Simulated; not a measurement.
Calculated with an electronic-structure code (gas phase, PBE0-D4/def2-TZVP geometries, no zero-point term in ΔE). CCSD(T)/CBS is the MP2 limit (def2-TZVPP, def2-QZVPP) plus CCSD(T) − MP2 in def2-TZVPP, frozen cores.

Reaction (formal exchange of groups at a C–C bond): `CC1=NC1` + `C#CBF` → `C#CB(C)F` + `C1=NC1`

```tsv
species	CCSD(T)/CBS(def2) energy (Eh)
`CC1=NC1`	-171.79280
`C#CBF`	-201.88373
`C#CB(C)F`	-241.16581
`C1=NC1`	-132.51911
```

(1) Work out ΔE.

(2) What do rigid-rotor, harmonic-oscillator terms from PBE0-D4/def2-TZVP frequencies (298.15 K, 1 bar) make of the CCSD(T)/CBS value? (Best estimate.)

Largest T1 diagnostic among the species: 0.015.

Results:

(1) ΔE = (-241.16581) + (-132.51911) − (-171.79280) − (-201.88373) = -0.00839 Eh = -22.0 kJ/mol.

(2) Computed: ΔZPE = -1.0 kJ/mol, ΔH = -22.1 kJ/mol, ΔS = 13 J/(mol·K), ΔG = -26.0 kJ/mol. Modes under 50 cm⁻¹ make the entropy rough.

In def2-TZVPP, CCSD(T) changes the Hartree–Fock value by −6.8 kJ/mol (the triples alone add −0.0 kJ/mol) and MP2 changes it by −4.6 kJ/mol. Leaving LDA and LC-ωPBE aside and taking each functional with its dispersion term where it has one, the values, not all of them listed here, spread over 6.7 kJ/mol, from B97M-V to BLYP-D4.

Wall times of runs on species here (6 to 9 atoms): BLYP-D4/def2-TZVPP single point (4 runs), 0.9 to 1.8 s each; PBE0-D4/def2-TZVP vibrational analysis (4 runs), 30 to 93 s each. They ran on 2 threads of Arm Neoverse V1 (where recorded). Some hosts were shared with other jobs. The program was a development build.
